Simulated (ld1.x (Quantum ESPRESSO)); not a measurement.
**Pseudopotential generation for gallium: TM, PBE, fully relativistic.**

Ga, norm-conserving Troullier–Martins (Kleinman–Bylander form), made with ld1.x (Quantum ESPRESSO) 7.5 (PBE, fully relativistic). Core [Ne] 3s2, reference 3p6 3d10 4s2 4p1. Waves: 3p (bound): rc 0.96 bohr; 3d (bound): rc 0.90 bohr; 4s (bound): rc 1.95 bohr. Local part: the s channel. Core correction: a·sin(br)/r model core inside 0.50 bohr.

Open shells are filled in proportion to 2j + 1 (rel_dist='average').

Occupied shells without a wave of their own: 4p. They enter only through the test configuration that unscreens the potential, and ld1.x also counts them in the model core charge.

All-electron outer shells of the reference configuration (PBE, scalar-relativistic, ld1.x):

```json
{"shell": "2p", "level (eV)": "-1098.84", "outermost node (bohr)": "–", "outermost maximum (bohr)": "0.15"}
{"shell": "3s", "level (eV)": "-148.13", "outermost node (bohr)": "0.27", "outermost maximum (bohr)": "0.56"}
{"shell": "3p", "level (eV)": "-98.86", "outermost node (bohr)": "0.24", "outermost maximum (bohr)": "0.56"}
{"shell": "3d", "level (eV)": "-19.15", "outermost node (bohr)": "–", "outermost maximum (bohr)": "0.53"}
{"shell": "4s", "level (eV)": "-8.95", "outermost node (bohr)": "0.81", "outermost maximum (bohr)": "1.90"}
{"shell": "4p", "level (eV)": "-2.58", "outermost node (bohr)": "0.87", "outermost maximum (bohr)": "2.53"}
```

Problem. Does the generator finish with these settings?

Solution. Yes, a potential is produced.

Problem. Estimate the cutoffs (Ry, on a coarse ladder) from which the occupation-weighted sum of valence levels, in a spherical-Bessel basis at the reference potential, stays within 10 and 1 mRy of its value at 400 Ry.

Solution. 300 Ry and over 300 Ry.

Problem. Does the potential have ghost states?

Solution. No extra level below or beside the all-electron valence levels (p1/2, p3/2, d3/2, d5/2, s, f tested).

Problem. Which valence shell sets the plane-wave cutoff?

Solution. 3d: its level needs 300 Ry to come within 1 mRy, against 140 Ry for 3p.

Its largest configuration-test error is +4116 meV (3p6 3d9 4s0 4p0), which is poor. 2 of 7 tests not solved or not reliable.

ld1.x takes every shell without a wave as core, so the model core holds the 4p electrons as well and exchange and correlation see them twice. This cancels in the reference configuration, but the file is broken for other ones, and its errors say nothing about a proper core correction.

The run behind this took 2.4 s on one thread (processor not recorded).
